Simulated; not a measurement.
Species: the thorium ion Th+. Configuration: [Rn] 6d1 7s2 (the NIST ground configuration). Calculated with a radial shooting solver on a logarithmic mesh with Libxc functionals: scalar-relativistic Kohn-Sham, PBE, spin-polarised, spherical densities, point nucleus; open shells are filled with parallel spins first (spin-orbit coupling, left out, can overturn this in heavy ions).

Unscreened Slater integrals over Kohn-Sham orbitals (hartree). They are taken over the spin-up orbitals.

integral,value
"F0(6d,6d)",0.31824
"F2(6d,6d)",0.16894
"F4(6d,6d)",0.11267
"F0(6d,7s)",0.26970
"G2(6d,7s)",0.10019
"F0(6d,6p)",0.37207
"F2(6d,6p)",0.17467
"G1(6d,6p)",0.18562
"G3(6d,6p)",0.11688
"F0(6d,6s)",0.38725
"G2(6d,6s)",0.090265
"F0(7s,7s)",0.24371
"F0(7s,6p)",0.29499
"G1(7s,6p)",0.030818
"F0(7s,6s)",0.30238
"G0(7s,6s)",0.013709
"F0(6p,6p)",0.48227
"F2(6p,6p)",0.26426
"F0(6p,6s)",0.52455
"G1(6p,6s)",0.32930
"F0(6s,6s)",0.58635

Derived for the open shells (J is the average intra-shell exchange parameter used in DFT+U). 6d: Racah B = F2/49 - 5 F4/441 = 0.002170 hartree, C = 35 F4/441 = 0.008942 hartree, C/B = 4.12, F4/F2 = 0.667, J = (F2 + F4)/14 = 0.02012 hartree.

The calculation behind this took 0.35 s (wall time) on one thread of Arm Neoverse V2. The host was shared with other jobs, which can slow a run.
